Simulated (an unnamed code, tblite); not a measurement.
Isomers of Al4N4⁺ (doublet), found by a short tight-binding search and relaxed with PBE-D4/def2-SVP in the unnamed code.

The xTB rows come from tblite.

Run but left out: HF/def2-SVP, LC-ωPBE/def2-TZVP, MP2/def2-SVP, CCSD/def2-SVP, CCSD(T)/def2-SVP (A: ⟨S²⟩ 1.17 to 1.79, where a pure state has 0.75).

A: At r2SCAN-D4/def2-TZVP, PBE0-D4/def2-TZVP the charge 1 doublet is spin-contaminated (final ⟨S²⟩ up to 0.87, 0.75 for a pure state).

Other spin states weren't relaxed.

A:

```xyz
8

Al    2.485   -2.753    1.156
Al    0.605   -0.678   -0.320
Al   -0.782    0.850   -2.113
Al   -1.901    2.135    1.938
N    -1.397    1.554   -0.177
N    -0.720    0.806    0.507
N     0.385   -0.449   -2.073
N     1.325   -1.465    1.081
```

B:

Cartesian coordinates in Å:
```
Al -2.252 -0.156 -1.414
Al -1.029 1.212 1.984
Al 0.601 -0.365 -2.565
Al 2.228 -0.826 0.909
N -1.114 0.524 0.021
N 0.098 0.029 0.237
N 0.862 -0.606 -0.644
N 0.605 0.188 1.473
```

Task: Estimate their order by electronic energy at PBE0-D4/def2-TZVP, counted from the lowest.

Result: B (0.0) < A (0.5), in kcal/mol.

Task: Do the other levels pick the same lowest one?

Result: Not PBE-D4/def2-TZVP, r2SCAN-D4/def2-TZVP. Energies above each level's lowest (kcal/mol):

```tsv
level	A	B
GFN1-xTB	64.1	0.0
GFN2-xTB	45.7	0.0
LDA (SPW92)/def2-TZVP	10.8	0.0
PBE-D4/def2-TZVP	0.0	0.2
r2SCAN-D4/def2-TZVP	0.0	11.3
PBE0-D4/def2-TZVP	0.5	0.0
```
Point groups (tolerance 0.1 Å): A Cs, B C2. Lower isomers may exist.

Cost (inputs of 8 atoms), wall time on Intel Xeon 6975P-C: r2SCAN-D4/def2-TZVP single point in the unnamed code (2 runs), 21 to 22 s each on 4 threads. The hosts were shared with other jobs. The unnamed code was a development build.
